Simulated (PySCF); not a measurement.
HClO (SMILES OCl), singlet, at a GFN2-xTB geometry.

The PySCF input:
```python
from pyscf import gto, scf, solvent

mol = gto.Mole()
mol.atom = '''
    O    -0.008741    1.098296    0.016436
    H    -0.944582    1.335065    0.004393
    Cl    0.059677   -0.595379   -0.007993
'''
mol.basis = 'aug-cc-pvdz'
mol.charge = 0
mol.spin = 0
mol.verbose = 4
mol.build()

mf = scf.RHF(mol)
mf = mf.PCM()
mf.with_solvent.method = 'COSMO'
mf.with_solvent.eps = 35.688
mf.kernel()
mf.analyze()
```

Task: Estimate the nuclear repulsion energy that HF/aug-cc-pVDZ, COSMO(acetonitrile) in PySCF returns for this input.

Result: 50.9724 Eh

Task: Estimate the dipole moment that HF/aug-cc-pVDZ, COSMO(acetonitrile) returns for this input.

Result: 2.03 D

Task: Give the HOMO-LUMO gap at the level HF/aug-cc-pVDZ, COSMO(acetonitrile).

Result: 13.29 eV
